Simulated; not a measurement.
Question: Numerical settings for the dubnium ion Db+, [Rn] 5f14 6d2 7s2. Method: scalar-relativistic Kohn-Sham, LDA (Slater exchange, Perdew-Wang correlation), spin-polarised, spherical densities, point nucleus; open shells are filled with parallel spins first (spin-orbit coupling, left out, can overturn this in heavy ions); computed with a radial shooting solver on a logarithmic mesh with Libxc functionals. The defaults (mesh step 0.008 in ln r, mesh end at 40 bohr or more with all orbitals vanishing there, Anderson mixing 0.5 over 9 steps, residual threshold near 1e-9 with the energy settled to 1e-9 hartree or 1e-11 of itself, here a cap of 74 iterations) give E = -39500.404 hartree and 6d at -11.334 eV in 14 iterations. Run on one thread of a shared host, so times are rough (Intel(R) Xeon(R) Platinum 8488C): 0.52 s of CPU time, 0.52 s wall, 14 iterations on 2686 mesh points. One setting is changed at a time: mesh step in ln r 0.003; mesh step in ln r 0.012; mesh step in ln r 0.005; mesh end (bohr) 3; mesh end (bohr) 2; residual threshold 1e-16; residual threshold 1e-13; mixing 2.5; linear mixing, mixing 0.2; linear mixing, mixing 0.5; mixing history 20; iteration cap 2. Which runs fail to converge, and which converge to a wrong energy?

Answer: Not converged within the cap: residual threshold 1e-16; linear mixing, mixing 0.2; iteration cap 2. Settled on a wrong energy, with an occupied level pushed above zero by the early mesh end: mesh end (bohr) 3 (+2.38 hartree); mesh end (bohr) 2 (+19.7 hartree). Apart from these: no run marked as converged misses the energy by more than 1 mhartree.
